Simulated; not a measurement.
Two members of one family (Series CuX(py)), computed with an electronic-structure code in the gas phase. The two geometries come from different levels. Binding counts from free atoms in the multiplicity of their measured ground term, without zero-point energy. Names give formal oxidation states. A dash marks a value that wasn't run or was left out as unsound. The structures are stationary points that may keep the symmetry of their start. Remarks come from the PBE and PBE0 runs and from stability tests at other levels; not every state was tested. HOMO above LUMO (over both spins in singlets and doublets, within one spin in higher multiplets; at PBE or PBE0), or a gap under 0.15 eV within one spin, warns that the state may not be the lowest or that an electron is smeared out.

First: Cu(py)(NH2) (singlet, charge 0, B3LYP-D4/def2-SVP geometry).

```xyz
15

Cu   -1.202    1.665   -0.670
N    -0.145    0.197   -0.040
C     1.163    0.359    0.244
C     1.966   -0.682    0.700
C     1.402   -1.948    0.874
C     0.046   -2.117    0.581
C    -0.688   -1.026    0.129
H     1.570    1.362    0.096
H     3.020   -0.497    0.916
H     2.005   -2.785    1.231
H    -0.443   -3.086    0.700
H    -1.750   -1.120   -0.111
N    -2.236    3.089   -1.162
H    -1.707    3.778   -1.704
H    -3.001    2.811   -1.784
```

| level | HOMO (eV) | LUMO (eV) | gap (eV) | vertical triplet (eV) | binding per atom (eV) |
| --- | --- | --- | --- | --- | --- |
| PBE-D4/def2-SVP | -3.49 | -2.41 | 1.08 | – | 4.65 |
| PBE-D4/def2-TZVP | -3.88 | -2.64 | 1.23 | 2.73 | 4.58 |
| PBE-D4/def2-TZVPD | -4.04 | -2.72 | 1.32 | – | 4.59 |
| r2SCAN-D4/def2-TZVP | -3.99 | -2.56 | 1.43 | 2.66 | 4.42 |
| PBE0-D4/def2-SVP | -4.39 | -1.82 | 2.57 | – | 4.50 |

Metal–donor distances: 2 × N 1.83 to 1.92 Å. Remarks: restricted SCF unstable in HF, gap within one spin near zero at PBE or PBE0 (triplet).

Second: Cu(py)(NCS) (singlet, charge 0, r2SCAN-D4/def2-SVP geometry).

```csv
atom,x (Å),y (Å),z (Å)
Cu1,0.348,-1.544,-1.087
N2,0.012,-0.044,-0.033
C3,-1.227,0.198,0.455
C4,-1.515,1.305,1.246
C5,-0.493,2.207,1.552
C6,0.788,1.961,1.049
C7,1.001,0.832,0.265
H8,-2.000,-0.530,0.194
H9,-2.533,1.453,1.615
H10,-0.689,3.086,2.171
H11,1.622,2.635,1.259
H12,1.988,0.604,-0.147
N13,0.666,-2.981,-2.096
C14,0.875,-3.946,-2.770
S15,1.156,-5.237,-3.674
```

Q: Estimate how these quantities change from the first to the second (second minus first).

A: 
```json
{"level": "PBE-D4/def2-SVP", "Δ HOMO (eV)": "-0.86", "Δ LUMO (eV)": "-0.80", "Δ gap (eV)": "0.06", "Δ vertical triplet (eV)": "–", "Δ binding per atom (eV)": "0.42"}
{"level": "PBE-D4/def2-TZVP", "Δ HOMO (eV)": "-0.75", "Δ LUMO (eV)": "-0.71", "Δ gap (eV)": "0.05", "Δ vertical triplet (eV)": "0.27", "Δ binding per atom (eV)": "0.40"}
{"level": "PBE-D4/def2-TZVPD", "Δ HOMO (eV)": "-0.67", "Δ LUMO (eV)": "-0.67", "Δ gap (eV)": "0.00", "Δ vertical triplet (eV)": "–", "Δ binding per atom (eV)": "0.40"}
{"level": "r2SCAN-D4/def2-TZVP", "Δ HOMO (eV)": "-0.82", "Δ LUMO (eV)": "-0.70", "Δ gap (eV)": "0.13", "Δ vertical triplet (eV)": "0.35", "Δ binding per atom (eV)": "0.37"}
{"level": "PBE0-D4/def2-SVP", "Δ HOMO (eV)": "-0.92", "Δ LUMO (eV)": "-0.71", "Δ gap (eV)": "0.21", "Δ vertical triplet (eV)": "–", "Δ binding per atom (eV)": "0.39"}
```

Metal–donor distances: 2 × N 1.79 to 1.86 Å. Remarks: restricted SCF unstable in HF, gap within one spin near zero at PBE or PBE0 (triplet).

Timing: 23 timed runs behind this (inputs of 15 atoms) took 3.9 s to 1.9 min of wall time each (median 15 s), on 2 to 4 threads of AMD EPYC 7R13 or Arm Neoverse V1, plus one NVIDIA H100 GPU for 8 of the runs. Among them: PBE-D4/def2-SVP single point (3 runs), 3.9 to 6 s each on 2 to 4 threads; PBE0-D4/def2-SVP single point (3 runs), 6.5 to 10 s each on 2 to 4 threads; PBE-D4/def2-TZVPD single point (3 runs), 15 to 17 s each on 2 to 4 threads, plus one NVIDIA H100 GPU for 2 of the runs; PBE0-D4/def2-TZVP single point (2 runs), 12 to 21 s each on 2 to 4 threads, plus one NVIDIA H100 GPU for one of the runs; r2SCAN-D4/def2-SVP relaxation, 25 s on 4 threads; B3LYP-D4/def2-SVP relaxation, 73 s on 2 threads. Launch command of the longest: `dft run in.yaml --threads 4 --pin off --events-out ev --progress --plain --max-ram 4787MiB`. The times give a sense of scale, and aren't a controlled comparison. The hosts and some GPUs were shared with other jobs. The program was a development build.
